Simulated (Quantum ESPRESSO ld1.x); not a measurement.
The run below uses ld1.x (Quantum ESPRESSO 7.5).

```
 &input
    atom='Th',
    iswitch=1,
    rel=1,
    lsd=1,
    dft='SLA-VWN',
    config='[Rn] 6d1 7s2',
    verbosity='high',
    prefix='ld1',
    max_out_wfc=37,
    file_charge='ld1.rho',
 /
```

Command: `OMP_NUM_THREADS=1 ld1.x < ld1.in > ld1.out`

Output:

```
     Program LD1 v.7.5 starts

     --------------------------- All-electron run ----------------------------

     scalar relativistic calculation

     atomic number is 90.00
     dft =SLA-VWN   lsd =1 sic =0 latt =0  beta=0.20 tr2=1.0E-14
     Exchange-correlation= SLA-VWN
                           (   1   2   0   0   0   0   0)
     mesh =2139 r(mesh) =  99.90206 a.u. xmin = -8.00 dx = 0.00800
     1 Ry =  13.60569312 eV, c = 137.03599908

     n l     nl                  e(Ry)          e(Ha)          e(eV)
     1 0     1S 1( 1.00)   -8084.040577660   -4042.020288830-109988.9752935
     2 0     2S 1( 1.00)   -1499.598999700    -749.799499850 -20403.0837975
     2 1     2P 1( 3.00)   -1254.895112235    -627.447556118 -17073.7177986
     3 0     3S 1( 1.00)    -376.240969335    -188.120484668  -5119.0191691
     3 1     3P 1( 3.00)    -307.963030203    -153.981515102  -4190.0504822
     4 0     4S 1( 1.00)     -94.950684857     -47.475342428  -1291.8698800
     4 1     4P 1( 3.00)     -72.633946885     -36.316973443   -988.2351916
     3 2     3D 1( 5.00)    -246.795961701    -123.397980850  -3357.8301189
     5 0     5S 1( 1.00)     -21.383849853     -10.691924926   -290.9420989
     5 1     5P 1( 3.00)     -14.561712863      -7.280856431   -198.1221966
     4 2     4D 1( 5.00)     -49.537555811     -24.768777906   -673.9927824
     6 0     6S 1( 1.00)      -3.948920003      -1.974460002    -53.7277937
     5 2     5D 1( 5.00)      -7.242610013      -3.621305006    -98.5407292
     4 3     4F 1( 7.00)     -24.791527393     -12.395763696   -337.3059138
     6 1     6P 1( 3.00)      -2.274236996      -1.137118498    -30.9425707
     6 2     6D 1( 1.00)      -0.727243842      -0.363621921     -9.8946565
     7 0     7S 1( 1.00)      -0.768884184      -0.384442092    -10.4612023
     1 0     1S 2( 1.00)   -8084.040619592   -4042.020309796-109988.9758640
     2 0     2S 2( 1.00)   -1499.597852534    -749.798926267 -20403.0681895
     2 1     2P 2( 3.00)   -1254.894132465    -627.447066232 -17073.7044682
     3 0     3S 2( 1.00)    -376.240351009    -188.120175505  -5119.0107563
     3 1     3P 2( 3.00)    -307.962383400    -153.981191700  -4190.0416820
     4 0     4S 2( 1.00)     -94.949601859     -47.474800929  -1291.8551450
     4 1     4P 2( 3.00)     -72.632859942     -36.316429971   -988.2204030
     3 2     3D 2( 5.00)    -246.795056406    -123.397528203  -3357.8178017
     5 0     5S 2( 1.00)     -21.380474861     -10.690237431   -290.8961798
     5 1     5P 2( 3.00)     -14.558377996      -7.279188998   -198.0768234
     4 2     4D 2( 5.00)     -49.536297387     -24.768148693   -673.9756607
     6 0     6S 2( 1.00)      -3.933106060      -1.966553030    -53.5126341
     5 2     5D 2( 5.00)      -7.238841432      -3.619420716    -98.4894551
     4 3     4F 2( 7.00)     -24.790197167     -12.395098584   -337.2878151
     6 1     6P 2( 3.00)      -2.248434272      -1.124217136    -30.5915067
     6 2     6D 2( 0.00)      -0.693489154      -0.346744577     -9.4354006
     7 0     7S 2( 1.00)      -0.742049445      -0.371024722    -10.0960970

     final scf error:  6.2E-15 reached in  37 iterations

     Etot =  -52868.127348 Ry,  -26434.063674 Ha, -719307.516684 eV
     Total magnetization:    1.00 Bohr mag.

     Ekin =   61681.275032 Ry,   30840.637516 Ha,  839216.499527 eV
     Encl = -133366.955119 Ry,  -66683.477559 Ha,-1814549.864092 eV
     Eh   =   19697.537211 Ry,    9848.768606 Ha,  267998.646577 eV
     Exc  =    -879.984473 Ry,    -439.992237 Ha,  -11972.798696 eV

     normalization and overlap integrals

     s(1S/1S) =  1.000000  <r> =   0.0141  <r2> =    0.0003  r(max) =   0.0085
     s(1S/2S) = -0.051272
     s(1S/3S) = -0.022435
     s(1S/4S) = -0.011361
     s(1S/5S) = -0.005641
     s(1S/6S) = -0.002546
     s(1S/7S) = -0.001001
     s(2S/2S) =  1.000000  <r> =   0.0592  <r2> =    0.0042  r(max) =   0.0500
     s(2S/3S) = -0.014722
     s(2S/4S) = -0.007088
     s(2S/5S) = -0.003478
     s(2S/6S) = -0.001566
     s(2S/7S) = -0.000615
     s(2P/2P) =  1.000000  <r> =   0.0549  <r2> =    0.0037  r(max) =   0.0426
     s(2P/3P) = -0.011162
     s(2P/4P) = -0.005118
     s(2P/5P) = -0.002397
     s(2P/6P) = -0.000982
     s(3S/3S) =  1.000000  <r> =   0.1528  <r2> =    0.0267  r(max) =   0.1414
     s(3S/4S) = -0.005253
     s(3S/5S) = -0.002478
     s(3S/6S) = -0.001106
     s(3S/7S) = -0.000434
     s(3P/3P) =  1.000000  <r> =   0.1566  <r2> =    0.0285  r(max) =   0.1437
     s(3P/4P) = -0.004328
     s(3P/5P) = -0.001949
     s(3P/6P) = -0.000793
     s(4S/4S) =  1.000000  <r> =   0.3318  <r2> =    0.1242  r(max) =   0.3148
     s(4S/5S) = -0.001803
     s(4S/6S) = -0.000784
     s(4S/7S) = -0.000307
     s(4P/4P) =  1.000000  <r> =   0.3567  <r2> =    0.1445  r(max) =   0.3356
     s(4P/5P) = -0.001448
     s(4P/6P) = -0.000575
     s(3D/3D) =  1.000000  <r> =   0.1422  <r2> =    0.0236  r(max) =   0.1167
     s(3D/4D) = -0.003182
     s(3D/5D) = -0.001258
     s(3D/6D) = -0.000379
     s(5S/5S) =  1.000000  <r> =   0.6967  <r2> =    0.5425  r(max) =   0.6572
     s(5S/6S) = -0.000512
     s(5S/7S) = -0.000197
     s(5P/5P) =  1.000000  <r> =   0.7847  <r2> =    0.6911  r(max) =   0.7351
     s(5P/6P) = -0.000367
     s(4D/4D) =  1.000000  <r> =   0.3709  <r2> =    0.1583  r(max) =   0.3383
     s(4D/5D) = -0.001041
     s(4D/6D) = -0.000308
     s(6S/6S) =  1.000000  <r> =   1.5292  <r2> =    2.6089  r(max) =   1.4052
     s(6S/7S) = -0.000110
     s(5D/5D) =  1.000000  <r> =   0.9291  <r2> =    0.9804  r(max) =   0.8354
     s(5D/6D) = -0.000187
     s(4F/4F) =  1.000000  <r> =   0.3703  <r2> =    0.1610  r(max) =   0.2953
     s(6P/6P) =  1.000000  <r> =   1.8635  <r2> =    3.8972  r(max) =   1.6756
     s(6D/6D) =  1.000000  <r> =   2.8394  <r2> =    9.2463  r(max) =   2.3636
     s(7S/7S) =  1.000000  <r> =   3.6747  <r2> =   15.0499  r(max) =   3.3075
     s(1S/1S) =  1.000000  <r> =   0.0141  <r2> =    0.0003  r(max) =   0.0085
     s(1S/2S) = -0.051272
     s(1S/3S) = -0.022436
     s(1S/4S) = -0.011361
     s(1S/5S) = -0.005641
     s(1S/6S) = -0.002554
     s(1S/7S) = -0.000982
     s(2S/2S) =  1.000000  <r> =   0.0592  <r2> =    0.0042  r(max) =   0.0500
     s(2S/3S) = -0.014722
     s(2S/4S) = -0.007088
     s(2S/5S) = -0.003478
     s(2S/6S) = -0.001571
     s(2S/7S) = -0.000604
     s(2P/2P) =  1.000000  <r> =   0.0549  <r2> =    0.0037  r(max) =   0.0426
     s(2P/3P) = -0.011162
     s(2P/4P) = -0.005118
     s(2P/5P) = -0.002397
     s(2P/6P) = -0.000987
     s(3S/3S) =  1.000000  <r> =   0.1528  <r2> =    0.0267  r(max) =   0.1414
     s(3S/4S) = -0.005253
     s(3S/5S) = -0.002478
     s(3S/6S) = -0.001110
     s(3S/7S) = -0.000426
     s(3P/3P) =  1.000000  <r> =   0.1566  <r2> =    0.0285  r(max) =   0.1437
     s(3P/4P) = -0.004328
     s(3P/5P) = -0.001949
     s(3P/6P) = -0.000797
     s(4S/4S) =  1.000000  <r> =   0.3318  <r2> =    0.1242  r(max) =   0.3148
     s(4S/5S) = -0.001803
     s(4S/6S) = -0.000787
     s(4S/7S) = -0.000301
     s(4P/4P) =  1.000000  <r> =   0.3567  <r2> =    0.1445  r(max) =   0.3356
     s(4P/5P) = -0.001448
     s(4P/6P) = -0.000578
     s(3D/3D) =  1.000000  <r> =   0.1422  <r2> =    0.0236  r(max) =   0.1167
     s(3D/4D) = -0.003182
     s(3D/5D) = -0.001259
     s(3D/6D) = -0.000378
     s(5S/5S) =  1.000000  <r> =   0.6967  <r2> =    0.5425  r(max) =   0.6572
     s(5S/6S) = -0.000513
     s(5S/7S) = -0.000193
     s(5P/5P) =  1.000000  <r> =   0.7847  <r2> =    0.6910  r(max) =   0.7351
     s(5P/6P) = -0.000369
     s(4D/4D) =  1.000000  <r> =   0.3709  <r2> =    0.1583  r(max) =   0.3383
     s(4D/5D) = -0.001041
     s(4D/6D) = -0.000307
     s(6S/6S) =  1.000000  <r> =   1.5258  <r2> =    2.5972  r(max) =   1.4052
     s(6S/7S) = -0.000108
     s(5D/5D) =  1.000000  <r> =   0.9289  <r2> =    0.9797  r(max) =   0.8354
     s(5D/6D) = -0.000187
     s(4F/4F) =  1.000000  <r> =   0.3703  <r2> =    0.1610  r(max) =   0.2953
     s(6P/6P) =  1.000000  <r> =   1.8577  <r2> =    3.8737  r(max) =   1.6623
     s(6D/6D) =  1.000000  <r> =   2.8605  <r2> =    9.4158  r(max) =   2.3448
     s(7S/7S) =  1.000000  <r> =   3.7177  <r2> =   15.4144  r(max) =   3.3341

     ------------------------ End of All-electron run ------------------------
```

Run on one thread of a shared host, so times are rough (Intel(R) Xeon(R) Processor @ 2.60GHz): 1.2 s of CPU time, 1.3 s wall, 37 iterations on 2139 mesh points.
